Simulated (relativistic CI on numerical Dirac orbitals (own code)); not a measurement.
# Line list: Electric-dipole lines, Ra LXXII

Calculated at this level of theory: Dirac-Coulomb-Breit CI, orbitals from a KLI potential per configuration, model QED, unscaled Slater integrals (own radial code, finite nucleus).

Configuration list (outside the closed core [Ne]): 3s²3p⁵, 3s²3p⁴3d, 3s3p⁶, 3s3p⁵3d, 3s3p⁴3d², 3p⁶3d, 3s²3p³3d4p, 3s²3p⁴4s, 3s3p⁴3d4s, 3p⁶4s, 3s²3p⁴4p, 3p⁶4p, 3s²3p³3d², 3s²3p²3d³, 3s3p³3d³, 3s²3p²3d²4s, 3s²3p²3d²4p. Double excitations out of closed p, d and f shells are left out; levels of such configurations are missing from the list, as are those of other unlisted configurations, and high levels can miss mixing partners.

```csv
λ vac (Å),Lower,Upper,A (s⁻¹),E lower (eV),E upper (eV)
10.316,3s²3p³3d² ²G°7/2 [16],3s²3p²3d³ ²F5/2 [184],2.43e+13,619.93,1821.81
10.423,3s²3p⁴3d ²F7/2 [5],3s²3p³3d² ²D°5/2 [93],2.55e+13,306.74,1496.31
10.432,3s²3p⁴3d ²D3/2 [2],3s²3p³3d² ⁴P°1/2 [91],2.61e+13,295.43,1483.91
10.455,3s²3p⁴3d ⁴F9/2 [8],3s²3p³3d² ⁴D°7/2 [144],2.38e+13,476.12,1662.04
10.466,3s²3p⁴3d ⁴D5/2 [3],3s²3p³3d² ⁴D°3/2 [92],2.06e+13,304.07,1488.68
10.467,3s²3p⁴3d ²D3/2 [6],3s²3p³3d² ²D°3/2 [95],2.58e+13,332.21,1516.76
10.475,3s²3p⁴3d ²D5/2 [12],3s²3p³3d² ²P°3/2 [157],2.44e+13,526.70,1710.33
10.485,3s²3p⁴3d ²F7/2 [7],3s²3p³3d² ²D°5/2 [140],1.22e+13,473.98,1656.48
10.521,3s²3p⁴3d ²F7/2 [7],3s²3p³3d² ²F°5/2 [135],9.38e+12,473.98,1652.45
10.538,3s²3p⁴3d ⁴D5/2 [3],3s²3p³3d² ²D°5/2 [89],1.11e+13,304.07,1480.62
10.541,3s²3p⁴3d ²P3/2 [11],3s²3p³3d² ²P°3/2 [153],1.61e+13,521.58,1697.80
10.548,3s²3p⁴3d ²F7/2 [5],3s²3p³3d² ²F°7/2 [90],2.06e+13,306.74,1482.18
10.549,3s²3p⁵ ²P°3/2 [1],3s²3p⁴3d ²P1/2 [56],2.89e+13,0.00,1175.31
10.553,3s²3p⁴3d ²D5/2 [12],3s²3p³3d² ²F°7/2 [155],1.49e+13,526.70,1701.56
10.571,3s²3p⁴3d ⁴F9/2 [8],3s²3p³3d² ²G°9/2 [132],7.04e+12,476.12,1648.98
10.578,3s²3p⁴3d ²F7/2 [7],3s²3p³3d² ²F°7/2 [131],7.31e+12,473.98,1646.04
10.621,3s²3p⁴3d ²D5/2 [10],3s²3p³3d² ²F°5/2 [147],1.52e+13,513.10,1680.40
10.623,3s²3p⁴3d ²D5/2 [10],3s²3p³3d² ²F°7/2 [146],1.31e+13,513.10,1680.27
10.643,3s²3p⁴3d ²F7/2 [7],3s²3p³3d² ²G°7/2 [129],9.14e+12,473.98,1638.87
10.664,3s²3p⁵ ²P°3/2 [1],3s²3p⁴3d ²P3/2 [55],1.25e+13,0.00,1162.60
10.684,3s²3p⁴3d ⁴F9/2 [8],3s²3p³3d² ⁴G°11/2 [126],1.11e+13,476.12,1636.59
10.688,3s²3p⁴3d ⁴F9/2 [8],3s²3p³3d² ²G°9/2 [125],9.43e+12,476.12,1636.13
10.697,3s²3p⁴3d ²F7/2 [7],3s²3p³3d² ⁴F°9/2 [123],9.62e+12,473.98,1633.01
10.702,3s²3p³3d² ²G°7/2 [16],3s²3p²3d³ ²G7/2 [172],1.86e+13,619.93,1778.45
10.706,3s²3p⁵ ²P°3/2 [1],3s²3p⁴3d ²D5/2 [54],1.21e+13,0.00,1158.11
11.086,3s²3p⁴3d ⁴D5/2 [3],3s²3p³3d² ⁴H°7/2 [83],4.45e+12,304.07,1422.43
23.382,3s²3p⁴3d ²F7/2 [5],3s²3p³3d² ²G°9/2 [30],1.51e+12,306.74,836.98
23.540,3s²3p⁵ ²P°3/2 [1],3s²3p⁴3d ²D5/2 [12],1.66e+12,0.00,526.70
23.639,3s²3p⁴3d ⁴D5/2 [3],3s²3p³3d² ²G°7/2 [27],1.26e+12,304.07,828.56
24.487,3s²3p⁴3d ²D5/2 [12],3s²3p³3d² ²F°7/2 [40],1.66e+12,526.70,1033.03
```

Terms are leading LS components. Brackets give the number of a level in order of energy, since labels repeat. The list gives strong lines, with weight on those to low levels, without lines whose two gauges differ by over a factor of 2.5, among the lowest 200 of 2504 levels, so that lines to higher ones, which can be the strongest, are missing. Levels whose partners in the same complex of configurations lie outside the list can be far off, and so can their lines. Rates are taken at the computed energies, electric ones in the length gauge.

At this charge energies of transitions that change n are usually good to better than 1 %, and those within a shell (Δn = 0) to a few per cent.

LS names give the leading component of a level, which can be under half, so a name can repeat, a term be missing and a line seem to break the LS rules.

Cost: the run behind this took 1.4 s (wall time) on one thread of Arm Neoverse V1. The host was shared with other jobs, which can slow a run.
